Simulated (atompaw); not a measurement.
**Reading a pseudo-wave (astatine)**

Columns: radius, all-electron u(r) and pseudo u(r) of the 6s shell (level -19.66 eV) of astatine in the configuration [Xe] 4f14 5d10 6s2 6p5; LDA (PW92), scalar-relativistic, PAW (atompaw) scheme, atompaw 4.2.0.5.

```
r (bohr)  all-electron  pseudo
   0.098       -0.1603  0.1011
   0.197        0.0654  0.2018
   0.295        0.2930  0.2989
   0.394        0.0569  0.3930
   0.492       -0.2572  0.4810
   0.591       -0.4279  0.5636
   0.689       -0.4219  0.6383
   0.788       -0.2892  0.7056
   0.886       -0.0937  0.7635
   0.985        0.1206  0.8127
   1.083        0.3192  0.8519
   1.182        0.4904  0.8817
   1.280        0.6245  0.9015
   1.378        0.7234  0.9118
   1.477        0.7907  0.9130
   1.575        0.8296  0.9057
   1.674        0.8457  0.8903
   1.772        0.8433  0.8680
   1.871        0.8267  0.8392
   1.969        0.7998  0.8056
   2.068        0.7651  0.7674
   2.166        0.7258  0.7265
   2.265        0.6830  0.6832
   2.363        0.6391  0.6392
   2.462        0.5946  0.5946
   2.560        0.5510  0.5510
```

Q: How many radial nodes do the two functions have?

A: The all-electron 6s function has n − l − 1 = 5 (the table is too coarse to show those close to the nucleus); the pseudo-wave has 0, since the states of the same l below it are removed with the core.

Q: Is the pseudo-wave norm-conserving?

A: No, it belongs to a PAW set: the norm inside the radius is not constrained, and the difference is carried by the augmentation charge.

The atompaw run behind this took 6.1 s of wall time on one thread (processor not recorded).
